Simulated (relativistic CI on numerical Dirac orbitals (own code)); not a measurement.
# Electric-dipole transitions in Th29+

These numbers are calculated, not measured: Dirac-Coulomb-Breit CI, KLI orbitals optimised for each configuration, QED by a radiative potential, unscaled Slater integrals (own radial code, finite nucleus).

Configurations in the expansion (outside the closed core [Kr]): 4d¹⁰4f¹⁴5s, 4d¹⁰4f¹⁴5p, 4d¹⁰4f¹³5s², 4d¹⁰4f¹⁴5d, 4d¹⁰4f¹⁴5f, 4d¹⁰4f¹³5s5p, 4d¹⁰4f¹⁴5g, 4d¹⁰4f¹³5s5d, 4d¹⁰4f¹⁴6s, 4d¹⁰4f¹⁴6p, 4d⁹4f¹⁴5s², 4d¹⁰4f¹³5s5f, 4d¹⁰4f¹⁴6d, 4d¹⁰4f¹³5s6s, 4d¹⁰4f¹³5s6p, 4d⁹4f¹⁴5s5p, 4d¹⁰4f¹⁴6f, 4d¹⁰4f¹⁴7s. Double excitations out of closed p, d and f shells are left out; levels of such configurations are missing from the list, as are those of other unlisted configurations, and high levels can miss mixing partners.

```
λ vac (Å)                      Lower                      Upper   A (s⁻¹)  E lower (10³ cm⁻¹)  E upper (10³ cm⁻¹)
   33.176     4d¹⁰4f¹³5s² ²F°5/2 [5]     4d⁹4f¹⁴5s² ²D3/2 [130]  4.00e+12              1098.0              4112.3
   33.238    4d¹⁰4f¹³5s5p ²G7/2 [11]   4d⁹4f¹⁴5s5p ⁴F°5/2 [154]  3.08e+12              1589.5              4598.1
   33.251    4d¹⁰4f¹³5s5p ⁴G5/2 [10]   4d⁹4f¹⁴5s5p ⁴F°3/2 [152]  3.66e+12              1549.4              4556.9
   36.002     4d¹⁰4f¹³5s5p ²D5/2 [9]   4d⁹4f¹⁴5s5p ²P°3/2 [141]  2.96e+12              1511.3              4288.9
   36.026     4d¹⁰4f¹³5s² ²F°7/2 [3]      4d⁹4f¹⁴5s² ²D5/2 [78]  3.18e+12              1019.2              3794.9
   36.044     4d¹⁰4f¹³5s5p ⁴G9/2 [8]   4d⁹4f¹⁴5s5p ⁴F°7/2 [140]  2.18e+12              1508.7              4283.1
   36.045     4d¹⁰4f¹³5s5p ²G7/2 [7]   4d⁹4f¹⁴5s5p ²F°5/2 [139]  2.38e+12              1507.1              4281.4
   36.066     4d¹⁰4f¹³5s5p ⁴D7/2 [6]   4d⁹4f¹⁴5s5p ⁴P°5/2 [135]  2.78e+12              1468.6              4241.3
   36.104   4d¹⁰4f¹³5s5p ⁴G11/2 [16]   4d⁹4f¹⁴5s5p ⁴F°9/2 [167]  2.52e+12              1975.4              4745.2
   72.876     4d¹⁰4f¹³5s5p ⁴D7/2 [6]   4d¹⁰4f¹³5s5d ⁴F°7/2 [35]  4.88e+11              1468.6              2840.7
   73.263     4d¹⁰4f¹³5s5p ⁴D7/2 [6]   4d¹⁰4f¹³5s5d ²H°9/2 [33]  4.00e+11              1468.6              2833.5
   73.689    4d¹⁰4f¹³5s5p ⁴G5/2 [10]   4d¹⁰4f¹³5s5d ⁴H°7/2 [40]  5.67e+11              1549.4              2906.5
   73.824     4d¹⁰4f¹³5s5p ²G7/2 [7]   4d¹⁰4f¹³5s5d ²G°7/2 [39]  3.75e+11              1507.1              2861.7
   73.992     4d¹⁰4f¹³5s5p ²G7/2 [7]   4d¹⁰4f¹³5s5d ⁴F°9/2 [38]  3.20e+11              1507.1              2858.6
   74.082     4d¹⁰4f¹³5s5p ⁴G9/2 [8]   4d¹⁰4f¹³5s5d ⁴F°9/2 [38]  3.24e+11              1508.7              2858.6
   74.375     4d¹⁰4f¹³5s5p ⁴D7/2 [6]   4d¹⁰4f¹³5s5d ⁴P°5/2 [32]  4.58e+11              1468.6              2813.1
   74.424     4d¹⁰4f¹³5s5p ²D5/2 [9]   4d¹⁰4f¹³5s5d ⁴F°5/2 [37]  5.24e+11              1511.3              2854.9
   74.886    4d¹⁰4f¹³5s5p ²G7/2 [11]   4d¹⁰4f¹³5s5d ²H°9/2 [47]  6.39e+11              1589.5              2924.9
   74.922     4d¹⁰4f¹³5s5p ⁴G9/2 [8]  4d¹⁰4f¹³5s5d ⁴H°11/2 [36]  6.89e+11              1508.7              2843.4
   75.391     4d¹⁰4f¹³5s5p ²G7/2 [7]   4d¹⁰4f¹³5s5d ²H°9/2 [33]  2.67e+11              1507.1              2833.5
   75.414     4d¹⁰4f¹³5s5p ²D5/2 [9]   4d¹⁰4f¹³5s5d ²P°3/2 [34]  6.38e+11              1511.3              2837.3
   76.040      4d¹⁰4f¹⁴5p ²P°1/2 [2]      4d¹⁰4f¹⁴5d ²D3/2 [14]  6.85e+11               517.1              1832.2
   91.852   4d¹⁰4f¹³5s5d ⁴H°7/2 [40]   4d¹⁰4f¹³5s5f ⁴I9/2 [107]  5.44e+11              2906.5              3995.2
   91.914   4d¹⁰4f¹³5s5d ²H°9/2 [33]   4d¹⁰4f¹³5s5f ²I11/2 [82]  5.43e+11              2833.5              3921.5
   92.704  4d¹⁰4f¹³5s5d ⁴H°11/2 [36]   4d¹⁰4f¹³5s5f ⁴I13/2 [83]  5.40e+11              2843.4              3922.1
   93.048     4d¹⁰4f¹³5s² ²F°7/2 [3]    4d¹⁰4f¹³5s5p ²F7/2 [28]  5.35e+11              1019.2              2093.9
   93.078      4d¹⁰4f¹⁴5d ²D3/2 [14]     4d¹⁰4f¹⁴5f ²F°5/2 [41]  5.44e+11              1832.2              2906.6
   93.092     4d¹⁰4f¹³5s² ²F°5/2 [5]    4d¹⁰4f¹³5s5p ²F5/2 [31]  5.39e+11              1098.0              2172.2
   94.467     4d¹⁰4f¹³5s² ²F°5/2 [5]    4d¹⁰4f¹³5s5p ²G7/2 [30]  4.98e+11              1098.0              2156.6
   94.471     4d¹⁰4f¹³5s² ²F°7/2 [3]    4d¹⁰4f¹³5s5p ²G9/2 [27]  4.38e+11              1019.2              2077.7
   94.512     4d¹⁰4f¹³5s² ²F°7/2 [3]    4d¹⁰4f¹³5s5p ⁴F5/2 [26]  1.78e+11              1019.2              2077.2
   95.312     4d¹⁰4f¹³5s² ²F°7/2 [3]    4d¹⁰4f¹³5s5p ²D5/2 [24]  2.90e+11              1019.2              2068.4
   95.387     4d¹⁰4f¹³5s² ²F°5/2 [5]    4d¹⁰4f¹³5s5p ²D3/2 [29]  4.69e+11              1098.0              2146.4
   97.794       4d¹⁰4f¹⁴5s ²S1/2 [1]      4d¹⁰4f¹⁴5p ²P°3/2 [4]  3.05e+11                 0.0              1022.6
   98.315  4d¹⁰4f¹³5s5d ⁴H°13/2 [44]   4d¹⁰4f¹³5s5f ⁴I15/2 [86]  5.15e+11              2917.4              3934.6
   98.350  4d¹⁰4f¹³5s5d ⁴G°11/2 [53]   4d¹⁰4f¹³5s5f ⁴H13/2 [96]  4.33e+11              2940.7              3957.5
   98.360  4d¹⁰4f¹³5s5d ²H°11/2 [64]  4d¹⁰4f¹³5s5f ²I13/2 [116]  5.13e+11              3007.3              4024.0
   99.636      4d¹⁰4f¹⁴5d ²D5/2 [15]     4d¹⁰4f¹⁴5f ²F°7/2 [48]  4.94e+11              1925.7              2929.3
   100.06  4d¹⁰4f¹³5s5d ²H°11/2 [57]   4d¹⁰4f¹³5s5f ²I13/2 [99]  4.68e+11              2962.3              3961.7
   105.92    4d¹⁰4f¹³5s5p ²G9/2 [23]  4d¹⁰4f¹³5s5d ²H°11/2 [64]  2.73e+11              2063.2              3007.3
   105.94    4d¹⁰4f¹³5s5p ⁴F7/2 [25]   4d¹⁰4f¹³5s5d ⁴G°9/2 [67]  2.76e+11              2077.0              3021.0
   106.05    4d¹⁰4f¹³5s5p ⁴F9/2 [20]  4d¹⁰4f¹³5s5d ⁴G°11/2 [53]  2.69e+11              1997.8              2940.7
   106.15   4d¹⁰4f¹³5s5p ⁴G11/2 [16]  4d¹⁰4f¹³5s5d ⁴H°13/2 [44]  3.43e+11              1975.4              2917.4
   110.73      4d¹⁰4f¹⁴5p ²P°3/2 [4]      4d¹⁰4f¹⁴5d ²D5/2 [15]  3.06e+11              1022.6              1925.7
   113.04    4d¹⁰4f¹³5s5p ²G9/2 [27]  4d¹⁰4f¹³5s5d ²H°11/2 [57]  2.08e+11              2077.7              2962.3
```

Terms are leading LS components. Brackets give the number of a level in order of energy, since labels repeat. The list gives strong lines, with weight on those to low levels, without lines whose two gauges differ by over a factor of 2.5. Levels whose partners in the same complex of configurations lie outside the list can be far off, and so can their lines. Rates are taken at the computed energies, electric ones in the length gauge.

At this charge energies of transitions that change n are usually good to better than 1 %, and those within a shell (Δn = 0) to a few per cent.

LS names give the leading component of a level, which can be under half, so a name can repeat, a term be missing and a line seem to break the LS rules.

Time and hardware: the calculation behind this needed 0.99 s (wall time) on one thread of Intel Xeon 6975P-C (Granite Rapids). The host was shared, so the time is rough.
